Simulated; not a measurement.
Ionisation ladder of iridium, from Ir I to Ir XII. Each ion is in the ground configuration listed by NIST, and IE = E(next ion) - E(this ion). All-electron calculation, Dirac Kohn-Sham, BLYP, spin-unpolarised, spherical densities, point nucleus; open shells fill j = l - 1/2 first. Program: a radial shooting solver on a logarithmic mesh with Libxc functionals.

species           configuration  E (hartree)  IE, Delta-SCF (eV)  IE, NIST (eV)       kind  error (eV)
Ir I          [Xe] 4f14 5d7 6s2  -17859.0876               9.806          8.967       exp.      +0.839
Ir II         [Xe] 4f14 5d7 6s1  -17858.7272              17.487           17.0  semi-emp.      +0.487
Ir III            [Xe] 4f14 5d7  -17858.0846              29.703             28     theory      +1.703
Ir IV             [Xe] 4f14 5d6  -17856.9930              42.593             40     theory      +2.593
Ir V              [Xe] 4f14 5d5  -17855.4277              56.493             57     theory      -0.507
Ir VI             [Xe] 4f14 5d4  -17853.3517              73.120             72     theory      +1.120
Ir VII            [Xe] 4f14 5d3  -17850.6645              88.954             89     theory      -0.046
Ir VIII           [Xe] 4f14 5d2  -17847.3955              105.49            105     theory        +0.5
Ir IX             [Xe] 4f14 5d1  -17843.5189              122.66            123  semi-emp.        0.0
Ir X                  [Xe] 4f14  -17839.0111              193.00            195  semi-emp.        -1.8
Ir XI    [Kr] 4d10 4f14 5s2 5p5  -17831.9185              213.82            217     theory        -3.2
Ir XII   [Kr] 4d10 4f14 5s2 5p4  -17824.0605              235.05            240     theory        -5.0

Reference values: NIST Atomic Spectra Database (exp. = measured, semi-emp. = semi-empirical, theory = theoretical value adopted there). Errors are taken from the NIST values before rounding. The ionisation energy per charge of the ion left behind rises most, in proportion, at Ir X ([Xe] 4f14), from 13.629 to 19.300 eV. Against the entries that are not theoretical the mean signed error is +2.8 % and the largest +9.4 %. Spin polarisation and multiplet splitting are left out, so open shells lie too high by an amount that depends on their filling.

Beside tabulated values, note that spin-unpolarised runs miss the spin-polarisation part of the exchange energy of open shells.

Timing: 13 timed runs behind this took 0.15 to 2.7 s of wall time each (median 0.17 s), on one thread (processor not recorded).
